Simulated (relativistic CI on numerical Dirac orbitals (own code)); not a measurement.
Line list: Forbidden lines, Cf88+

These numbers are calculated, not measured: Dirac-Coulomb-Breit CI, KLI orbitals optimised for each configuration, model QED, unscaled Slater integrals (own radial code, finite nucleus).

Configurations in the expansion (outside the closed core 1s2): 2s2 2p6, 2s2 2p5 3s, 2s2 2p5 3p, 2s2 2p5 3d, 2s 2p6 3s, 2s 2p6 3p, 2s 2p6 3d, 2s2 2p5 4s, 2s2 2p5 4p, 2s2 2p5 4d, 2s2 2p5 4f, 2s2 2p4 3s2, 2s2 2p4 3s 3p, 2s2 2p4 3s 3d, 2s2 2p4 3p2, 2s2 2p4 3p 3d. Levels of other configurations are missing.

```csv
λ vac (nm),Lower,Upper,Type,A (s⁻¹),E lower (10³ cm⁻¹),E upper (10³ cm⁻¹)
0.04500,2s2 2p6 1S_0 [1],2s2 2p5 4f 3F_2 [73],E2,2.61e+13,0,222211
0.04546,2s2 2p6 1S_0 [1],2s2 2p5 4p 3D_2 [66],E2,3.53e+12,0,219995
0.05402,2s2 2p6 1S_0 [1],2s 2p6 3d 1D_2 [61],E2,8.19e+13,0,185102
0.05481,2s2 2p6 1S_0 [1],2s 2p6 3d 3D_2 [59],E2,4.73e+13,0,182454
0.05577,2s2 2p6 1S_0 [1],2s2 2p5 4f 1D_2 [53],E2,4.89e+13,0,179317
0.05595,2s2 2p6 1S_0 [1],2s2 2p5 3d 3P°_2 [46],M2,3.22e+11,0,178747
0.05738,2s2 2p6 1S_0 [1],2s2 2p5 3p 3P_1 [31],M1,7.57e+11,0,174268
0.05739,2s2 2p6 1S_0 [1],2s2 2p5 3p 3D_2 [30],E2,7.20e+12,0,174254
0.06175,2s2 2p6 1S_0 [1],2s2 2p5 3p 3D_1 [20],M1,4.13e+10,0,161936
0.07385,2s2 2p6 1S_0 [1],2s2 2p5 3d 1D°_2 [15],M2,1.34e+12,0,135407
0.07630,2s2 2p6 1S_0 [1],2s2 2p5 3p 3P_2 [8],E2,5.46e+12,0,131056
0.08422,2s2 2p6 1S_0 [1],2s2 2p5 3p 3P_1 [5],M1,6.89e+11,0,118735
0.08422,2s2 2p6 1S_0 [1],2s2 2p5 3p 3D_2 [4],E2,5.07e+12,0,118732
0.08562,2s2 2p6 1S_0 [1],2s2 2p5 3s 3P°_2 [2],M2,6.06e+10,0,116798
0.22789,2s2 2p5 3p 3P_1 [5],2s2 2p5 3p 3P_0 [21],M1,1.29e+12,118735,162617
0.23013,2s2 2p5 3d 3F°_4 [14],2s2 2p5 3d 3F°_3 [47],M1,8.27e+11,135309,178764
0.23061,2s2 2p5 3p 3D_3 [6],2s2 2p5 3p 3D_2 [30],M1,8.98e+11,130891,174254
0.23064,2s2 2p5 3d 1D°_2 [15],2s2 2p5 3d 3F°_3 [47],M1,1.01e+11,135407,178764
0.23073,2s2 2p5 3d 3F°_3 [11],2s2 2p5 3d 3F°_2 [32],M1,8.97e+11,132807,176148
0.23073,2s2 2p5 3d 1D°_2 [15],2s2 2p5 3d 3P°_2 [46],M1,4.88e+11,135407,178747
0.23087,2s2 2p5 3s 3P°_2 [2],2s2 2p5 3s 3P°_0 [18],E2,4.13e+10,116798,160112
0.23123,2s2 2p5 3d 3D°_3 [16],2s2 2p5 3d 3F°_3 [47],M1,3.53e+11,135518,178764
0.23132,2s2 2p5 3d 3D°_3 [16],2s2 2p5 3d 3P°_2 [46],M1,3.86e+11,135518,178747
0.23144,2s2 2p5 3s 1P°_1 [3],2s2 2p5 3s 3P°_0 [18],M1,1.27e+12,116904,160112
0.23146,2s2 2p5 3p 3D_2 [4],2s2 2p5 3p 3D_1 [20],M1,1.06e+12,118732,161936
0.23148,2s2 2p5 3p 3P_1 [5],2s2 2p5 3p 3D_1 [20],M1,2.11e+11,118735,161936
0.23297,2s2 2p5 3d 1P°_1 [17],2s2 2p5 3d 3P°_2 [46],M1,3.58e+11,135824,178747
```

Terms are leading LS components. Brackets give the number of a level in order of energy, since labels repeat. The list gives strong lines, with weight on those to low levels, among the lowest 75 of 387 levels, so that lines to higher ones, which can be the strongest, are missing. Levels whose partners in the same complex of configurations lie outside the list can be far off, and so can their lines. Rates are taken at the computed energies, electric ones in the length gauge.

At this charge energies of transitions that change n are usually good to better than 1 %, and those within a shell (Δn = 0) to a few per cent.

LS names give the leading component of a level, which can be under half, so a name can repeat, a term be missing and a line seem to break the LS rules.

Timing: the run behind this took 0.84 s on one thread (processor not recorded).
